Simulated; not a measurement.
All-electron atom: U21+ in [Xe] 4f14 5d3.

Method: scalar-relativistic Kohn-Sham, LB94 model potential, spin-polarised, spherical densities, finite nucleus; open shells are filled with parallel spins first (spin-orbit coupling, left out, can overturn this in heavy ions); Fermi nuclear charge, rms radius 5.8571 fm; computed with a radial shooting solver on a logarithmic mesh with Libxc functionals.

Energy parts (eV):
kinetic: 891250.73
electron-nucleus: -1883188.79
Hartree: 247644.77
(The LB94 potential has no energy functional, so no total or exchange-correlation energy is given.)

Orbitals (lengths in bohr, moments of r in powers of bohr; r(max) is where P^2 peaks):
orbital,occ.,eigenvalue (eV),<1/r>,r(max),<r^4>,<r^2>
1s up,1,-116763.4,122.7,0.008123,1.949e-07,0.0002612
1s down,1,-116763.4,122.7,0.008123,1.949e-07,0.0002612
2s up,1,-22252.76,28.93,0.04826,0.00002665,0.003900
2s down,1,-22252.51,28.93,0.04826,0.00002665,0.003899
2p up,3,-18589.12,24.20,0.04123,0.00002421,0.003483
2p down,3,-18588.92,24.20,0.04122,0.00002421,0.003483
3s up,1,-5983.596,10.67,0.1366,0.0009378,0.02495
3s down,1,-5983.284,10.67,0.1366,0.0009378,0.02495
3p up,3,-4965.891,9.339,0.1393,0.001115,0.02671
3p down,3,-4965.583,9.339,0.1393,0.001115,0.02671
3d up,5,-4079.939,8.671,0.1138,0.0008589,0.02222
3d down,5,-4079.386,8.671,0.1138,0.0008590,0.02222
4s up,1,-1873.003,4.658,0.3040,0.01889,0.1151
4s down,1,-1872.302,4.656,0.3040,0.01892,0.1152
4p up,3,-1540.248,4.105,0.3248,0.02597,0.1338
4p down,3,-1539.759,4.103,0.3249,0.02603,0.1340
4d up,5,-1203.998,3.722,0.3276,0.03205,0.1449
4d down,5,-1203.655,3.719,0.3277,0.03215,0.1452
4f up,7,-848.1064,3.399,0.2831,0.03484,0.1414
4f down,7,-847.8912,3.397,0.2832,0.03493,0.1416
5s up,1,-757.4061,2.198,0.6203,0.2894,0.4591
5s down,1,-757.5493,2.205,0.6195,0.2868,0.4571
5p up,3,-645.8090,1.939,0.6823,0.4286,0.5577
5p down,3,-645.3022,1.947,0.6808,0.4245,0.5548
5d up,3,-525.1628,1.705,0.7496,0.6570,0.6853
5d down,0,-524.0822,1.714,0.7474,0.6511,0.6817
6s up,0,-413.6539,1.236,1.141,2.616,1.405
6s down,0,-412.1717,1.232,1.141,2.630,1.409
6p up,0,-366.2099,1.124,1.251,3.707,1.670
6p down,0,-365.0319,1.120,1.251,3.734,1.676

The highest occupied level is 5d up at -525.16 eV. The spin density at the nucleus is -36.72 e/bohr^3 (1s 1.72, 2s -18.78, 3s 19.27, 4s 20.69, 5s -59.62). Spin moment in Bohr magnetons: 3. Summed over all electrons, <r^2> = 11.24 bohr^2, which gives a Langevin (diamagnetic) susceptibility term of -8.9 x 10^-6 cm^3/mol. The electron density at the nucleus is 6.774e+06 e/bohr^3 (large components only). For comparison, the ionisation energy in NIST's Atomic Spectra Database is 525 eV (theoretical). In exact Kohn-Sham theory the highest level is minus the ionisation energy; the functional's error, spin-orbit coupling or QED terms that a run lacks, the filling of open shells and the uncertainty of a tabulated value can all part the two.

Time and hardware: the calculation behind this needed 0.28 s on one thread (processor not recorded).
